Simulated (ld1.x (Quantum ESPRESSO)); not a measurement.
Pb (Z = 82): variants of one ultrasoft potential

Base potential:

| Item | Value |
| --- | --- |
| Element | lead |
| Generator | ld1.x (Quantum ESPRESSO) 7.5 |
| Type | ultrasoft |
| Functional | LDA (PZ) |
| Relativity | scalar-relativistic |
| Frozen core | [Xe] 4f14 5d10 |
| Valence charge | 4 |
| Reference configuration | 6s2 6p2 |
| Partial waves | 6s (bound): rcut 1.60, rcutus 2.10 bohr; 6s channel at 0.45 Ry: rcut 1.60, rcutus 2.10 bohr; 6p (bound): rcut 2.05, rcutus 2.30 bohr; 6p channel at 1.5 Ry: rcut 2.05, rcutus 2.30 bohr; 6d channel at 0.25 Ry: rcut 2.10, rcutus 2.30 bohr |
| Local potential | all-electron potential smoothed inside 1.60 bohr (lloc = -1) |
| Core correction | a·sin(br)/r model core inside 1.15 bohr |
| Augmentation charge | PSQ, radius 1.15 bohr |

Cutoffs, loose and tight: the cutoffs (Ry, on a coarse ladder) from which the occupation-weighted sum of valence levels, in a spherical-Bessel basis at the reference potential, stays within 10 and 1 mRy of its value at 400 Ry. They do not see the model core or the augmentation charge, which bear on the density cutoff. Test errors are all-electron minus pseudo excitation energies from the reference, over the configurations 6s2 6p1; 6s2 6p0; 6s1 6p0; 6s1 6p2; 6s1 6p3; 6s2 6p2.3; 6s2 6p1.5 (two spin-polarised tests are not counted in the largest error). A dash means not determined; rows that change the core or the reference have their own tests.

A true bound ghost makes a file unfit for plane-wave use even where its test errors are small: the radial tests pick states by their node count and pass the ghost by.

Cutoffs are not given where the Bessel-basis levels miss the radial ones by over 6 mRy, ghosts where they miss by over 20 mRy; a channel whose overlap is not positive is not tested.

A file whose overlap is not positive is unfit for use, and its test errors describe a broken file.

```csv
change,outcome,"cutoff, loose","cutoff, tight",bound ghosts,largest test error (meV)
base,"generated, overlap not positive",–,–,"s (d not tested, overlap not positive)",test run stopped at test 1 of 9 (negative rho)
"reference 6s1.75 6p2.25; added wave 6d channel at 0.75 Ry: rcut 2.10, rcutus 2.30 bohr","generated, overlap not positive",–,–,"s (d not tested, overlap not positive)",test run stopped at test 2 of 9 (negative rho)
"waves 6p (bound): rcut 2.05, rcutus 2.66 bohr; 6p channel at 1.5 Ry: rcut 2.05, rcutus 2.66 bohr","generated, overlap not positive",–,–,"s (d not tested, overlap not positive)",test run stopped at test 1 of 9 (negative rho)
"wave 6d channel at 0.25 Ry: rcut 2.10, rcutus 2.30 bohr becomes 6d channel at 0.25 Ry: rc 2.30 bohr; local potential the d channel","generated, overlap not positive",–,–,not determined (overlap not positive),test run stopped at test 1 of 9 (negative rho)
local potential all-electron potential smoothed inside 1.86 bohr (lloc = -1),"generated, overlap not positive",–,–,not determined (overlap not positive),test run stopped at test 1 of 9 (negative rho)
"waves 6s (bound): rcut 1.60, rcutus 2.96 bohr; 6s channel at 0.45 Ry: rcut 1.60, rcutus 2.96 bohr","generated, overlap not positive",–,–,"s (d not tested, overlap not positive)",test run stopped at test 1 of 9 (negative rho)
core correction a·sin(br)/r model core inside 2.12 bohr,"generated, overlap not positive",–,–,"s (d not tested, overlap not positive)",test run stopped at test 1 of 9 (negative rho)
"wave 6s channel at 0.45 Ry: rcut 1.60, rcutus 2.10 bohr becomes 6s channel at -0.79 Ry: rcut 1.60, rcutus 2.10 bohr","generated, overlap not positive",–,–,"s (d not tested, overlap not positive)",test run stopped at test 1 of 9 (negative rho)
local potential all-electron potential smoothed inside 2.58 bohr (lloc = -1),"generated, overlap not positive",–,–,not determined (overlap not positive),test run stopped at test 1 of 9 (negative rho)
```

Question: What comes out with this change to the base: augmentation PSQ, radius 1.40 bohr?

Answer: outcome: failed: chargeps: negative rho. Cause: the spherical valence density built from the smooth waves and the augmentation charge turned negative at some radius.

Question: What comes out with this change to the base: all radii but the core radius scaled by about 0.81 (s 1.70, p 1.88, d 1.88 bohr, rcut 1.30/1.66/1.70); local potential all-electron potential smoothed inside 1.30 bohr (lloc = -1); augmentation PSQ, radius 0.94 bohr?

Answer: outcome: failed: run_pseudo: Errors in PS-KS equation. Cause: the pseudo-atom solver did not find the valence states with the expected number of nodes, which is the usual sign of a ghost state.

Question: What comes out with this change to the base: wave 6d channel at 0.25 Ry: rcut 2.10, rcutus 2.30 bohr becomes 6d channel at 0.25 Ry: rcut 2.10, rcutus 2.92 bohr?

Answer: outcome: generated; cutoff, loose: 8 Ry; cutoff, tight: 18 Ry; bound ghosts: s; largest test error (meV): test run stopped at test 1 of 9 (negative rho).

Cost: 12 timed runs behind this (2 unconverged or failed) lasted 0.13 to 1.2 s of wall time each (median 0.76 s), on one thread (processor not recorded).
